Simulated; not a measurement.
`O=C=NB(Cl)Cl` + `C=C` → `C=CB(Cl)Cl` + `N=C=O` at 700 K and 1 bar (formal exchange of groups at a B–N bond).

Isolated molecules relaxed with PBE0-D4/def2-TZVP; ΔE leaves out vibrations. CCSD(T)/CBS is the MP2 limit (def2-TZVPP, def2-QZVPP) plus CCSD(T) − MP2 in def2-TZVPP, frozen cores. This one scheme is used for every species. Each species was taken in one conformer, which may not be the lowest.

```tsv
species	CCSD(T)/CBS energy (Eh)	H − E (kJ/mol)	S (J/(mol·K))
`O=C=NB(Cl)Cl`	-1112.39409	113.5	430.7
`C=C`	-78.48111	168.9	268.4
`C=CB(Cl)Cl`	-1022.33002	192.3	420.4
`N=C=O`	-168.51995	89.3	283.6
```

H − E and S are ideal-gas, rigid-rotor, harmonic terms from PBE0-D4/def2-TZVP, for one conformer and one mirror image of each species. 1 Eh = 2625.50 kJ/mol, R = 8.31446 J/(mol·K).

Task: By hand: ΔE, ΔH, ΔS and ΔG.

Result: ΔE = (-1022.33002) + (-168.51995) − (-1112.39409) − (-78.48111) = 0.02523 Eh = 66.2 kJ/mol. Δ(H − E) = 192.3 + 89.3 − 113.5 − 168.9 = -0.8, so ΔH = 65.4 kJ/mol. ΔS = 420.4 + 283.6 − 430.7 − 268.4 = 4.9 J/(mol·K). ΔG = 65.4 − 700 × (4.9)/1000 = 62.0 kJ/mol.

Task: By hand: the equilibrium constant, and the temperature at which ΔG would vanish if ΔH and ΔS stayed fixed.

Result: log₁₀ K = −ΔG/(RT ln 10) = -4.6. ΔG = 0 at ΔH/ΔS = 13347 K, far beyond where these terms or the molecules hold.

The number of gas molecules stays the same, so ΔS is small and ΔH decides. A doubt of 5 kJ/mol in ΔE shifts log₁₀ K by 0.4 here. Other conformers and mirror images would add mixing entropy, several J/(mol·K) or more a flexible species. Modes under 60 cm⁻¹, often nearly free rotors, make the harmonic entropy too high. These are equilibria of isolated gas molecules and say nothing of rates. Largest T1 diagnostic: 0.018 (customary marks: 0.02 for closed shells, 0.045 for open ones).

Wall times of runs on species here (4 to 8 atoms): PBE0-D4/def2-TZVPP single point (4 runs), 0.5 to 2.3 s each on 2 to 4 threads; PBE0-D4/def2-TZVP relaxation (4 runs), 2.9 to 45 s each on 2 to 4 threads; CCSD(T)/def2-QZVPP single point (2 runs), 7 to 28 s each on 2 threads, plus one NVIDIA H100 GPU for one of the runs; PBE0-D4/def2-TZVP vibrational analysis (4 runs), 12 to 90 s each on 2 to 4 threads. They ran on various AMD EPYC and Arm Neoverse processors (where recorded). Some hosts and some GPUs were shared with other jobs. The program was a development build.
